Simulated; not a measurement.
The numbers below are computed, except where a source is named.
Species: the carbon ion C4+. Configuration: [He]. Level of theory: Dirac Kohn-Sham, PBE, spin-unpolarised, spherical densities, finite nucleus; Fermi nuclear charge, rms radius 2.4702 fm (a radial shooting solver on a logarithmic mesh with Libxc functionals).

Normalised radial functions P(r) = r R(r) (large component), r in bohr:

```
   r/bohr * 1s1/2 (the largest magnitude, 1.74, reaches the edge; | marks zero)
  0.01056 |        *
  0.01229 |         *
  0.01431 |           *
  0.01665 |            *
  0.01954 |              *
  0.02275 |                 *
  0.02649 |                   *
  0.03083 |                      *
   0.0359 |                         *
  0.04212 |                            *
  0.04904 |                               *
  0.05709 |                                   *
  0.06646 |                                      *
  0.07737 |                                          *
   0.0908 |                                              *
   0.1057 |                                                 *
   0.1231 |                                                   *
   0.1433 |                                                     *
   0.1681 |                                                      *
   0.1957 |                                                      *
   0.2278 |                                                    *
   0.2652 |                                                 *
   0.3088 |                                            *
   0.3624 |                                      *
   0.4218 |                                *
   0.4911 |                         *
   0.5717 |                   *
   0.6656 |             *
    0.781 |        *
   0.9093 |    *
    1.059 |  *
```

1s1/2: eigenvalue -357.73 eV, 0 radial nodes, <r> = 0.268 bohr, 90 % of the charge inside 0.480 bohr.

Cost: the run behind this took 0.03 s of wall time on one thread of Arm Neoverse N1. The host was shared with other jobs.
